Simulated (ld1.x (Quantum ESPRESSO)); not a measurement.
# francium (Fr), RRKJ: configuration errors across variants

| Item | Value |
| --- | --- |
| Element | Fr |
| Generator | ld1.x (Quantum ESPRESSO) 7.5 |
| Type | norm-conserving RRKJ (Kleinman–Bylander form) |
| Functional | LDA (PZ) |
| Relativity | fully relativistic |
| Frozen core | [Xe] 4f14 5d10 6s2 |
| Valence charge | 7 |
| Reference configuration | 6p6 6d0 7s0 7p1 |
| Partial waves | 6p (bound): rc 3.45 bohr; 6d (bound, empty): rc 4.20 bohr; 7s (bound, empty): rc 4.10 bohr |
| Local potential | the s channel |
| Core correction | none |
| rho0 | 0.001 |

Open shells are filled in proportion to 2j + 1 (rel_dist='average').

Occupied shells without a wave of their own: 7p. They enter only through the test configuration that unscreens the potential.

All-electron excitation energies from the reference (eV): (1) 6p6 6d0 7s1 7p0 -1.707; (2) 6p6 6d0 7s0 7p0 2.486; (3) 6p6 6d0 7s0.5 7p0 -0.079; (4) 6p6 6d0.5 7s0.5 7p0 -0.708; (5) 6p5 6d0 7s1 7p0 15.081; (6) 6p6 6d1 7s0 7p0 0.281.

Errors AE − PS in meV (a dash: test not solved or not reliable):

| change | (1) | (2) | (3) | (4) | (5) | (6) | bound ghosts |
| --- | --- | --- | --- | --- | --- | --- | --- |
| base | +88 | +199 | +139 | +88 | +169 | +87 | none |
| all radii scaled by about 0.76 (s 3.10, p 2.62, d 3.18 bohr) | +63 | +134 | +95 | +60 | +474 | +58 | none |
| all radii scaled by about 0.85 (s 3.48, p 2.92, d 3.56 bohr) | +77 | +176 | +123 | +77 | +215 | +76 | none |
| all radii scaled by about 0.92 (s 3.76, p 3.16, d 3.84 bohr) | +84 | +193 | +134 | +84 | +185 | +83 | none |
| all radii scaled by about 1.05 (s 4.30, p 3.62, d 4.40 bohr) | +88 | +200 | +140 | +88 | +165 | +87 | none |
| all radii scaled by about 1.22 (s 5.02, p 4.22, d 5.14 bohr) | +84 | +198 | +137 | +86 | +222 | +87 | none |
| all radii scaled by about 1.31 (s 5.38, p 4.52, d 5.52 bohr) | +81 | +202 | +137 | +85 | +311 | +89 | none |
| all radii scaled by about 1.38 (s 5.64, p 4.74, d 5.78 bohr) | +78 | +209 | +140 | +86 | +396 | +93 | none |

Q: Give the same row for: all radii scaled by about 1.15 (s 4.72, p 3.98, d 4.84 bohr).

A: +86, +198, +138, +87, +188, +87; bound ghosts: none.

Timing: 9 timed runs behind this took 1.8 to 2.6 s of wall time each (median 1.9 s), on one thread (processor not recorded).
